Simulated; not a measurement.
Consider the ligand exchange at the Si–N bond: `CO[SiH2]N` + CH₃SH → `CO[SiH2]SC` + NH₃.

Program: an electronic-structure code. Geometries: PBE0-D4/def2-TZVP. ΔE: electronic, gas phase. CCSD(T)/CBS is the MP2 limit (def2-TZVPP, def2-QZVPP) plus CCSD(T) − MP2 in def2-TZVPP, frozen cores. This one scheme is used for every species. Functionals use def2-TZVPP. B3LYP here is the variant with VWN-RPA as its local correlation; programs differ in this. Each species was taken in one conformer, which may not be the lowest.

`CO[SiH2]N`:

Z-matrix (Å, degrees):
```
C
O 1 1.406
H 1 1.096 2 111.5
H 1 1.097 2 111.6 3 121.4
H 1 1.092 2 108.5 3 -119.3
Si 2 1.645 1 122.7 3 -65.4
N 6 1.706 2 116.5 1 62.3
H 6 1.489 2 109.1 1 -56.3
H 6 1.479 2 103.1 1 -177.3
H 7 1.005 6 122.3 2 -93.4
H 7 1.006 6 123.2 2 68.6
```

CH₃SH:

Z-matrix (Å, degrees):
```
C
S 1 1.806
H 1 1.089 2 111.5
H 1 1.089 2 111.5 3 -123.8
H 1 1.090 2 106.2 3 118.1
H 2 1.342 1 97.1 3 61.9
```

`CO[SiH2]SC`:

Z-matrix (Å, degrees):
```
C
O 1 1.411
H 1 1.091 2 108.1
H 1 1.095 2 111.3 3 119.6
H 1 1.096 2 111.3 3 -119.2
Si 2 1.640 1 123.0 3 -177.4
S 6 2.121 2 113.3 1 60.5
H 6 1.487 2 111.6 1 -56.7
H 6 1.481 2 104.2 1 -178.7
C 7 1.818 6 99.4 2 64.5
H 10 1.089 7 111.1 6 -61.5
H 10 1.089 7 106.9 6 179.6
H 10 1.090 7 110.8 6 60.9
```

NH₃:

```xyz
4

N     0.245   -0.108    0.087
H    -0.458   -0.136    0.816
H     0.341    0.859   -0.196
H    -0.129   -0.615   -0.706
```

| level | ΔE (eV) |
| --- | --- |
| r2SCAN-D4 | -0.09 |
| B2PLYP | -0.01 |
| B3LYP | 0.03 |
| HF/CBS(def2) | 0.13 |

What does CCSD(T)/CBS give? (Estimate.)

The program gave: -0.07 eV. The listed levels differ from it by -0.02, 0.06, 0.10, 0.20 eV.

Largest T1 diagnostic among the species: 0.011.

From PBE to PBE0 (25 % exact exchange), in def2-TZVPP and without D4, ΔE moves by +0.03 eV. In def2-TZVPP, CCSD(T) changes the Hartree–Fock value by −0.15 eV (the triples alone add −0.04 eV) and MP2 changes it by −0.19 eV.

CCSD(T)/CBS has its own doubt, a few kJ/mol and more with outer-core shells, so smaller differences from it don't rank the levels.

Wall times of runs on species here (4 to 13 atoms): PBE0-D4/def2-TZVPP single point (4 runs), 0.35 to 12 s each on 2 to 4 threads, plus one NVIDIA H100 GPU for one of the runs; CCSD(T)/def2-TZVPP single point (4 runs), 1.4 to 20 s each on 2 to 4 threads, plus one NVIDIA H100 GPU for 2 of the runs; PBE0-D4/def2-TZVP relaxation (4 runs), 2.4 to 40 s each on 2 to 4 threads, plus one NVIDIA H100 GPU for 2 of the runs; MP2/def2-QZVPP single point, 16 s on one NVIDIA H100 GPU, with 2 threads. They ran on AMD EPYC 7R13 or Intel Xeon 6975P-C. The hosts and some GPUs were shared with other jobs. The program was a development build.
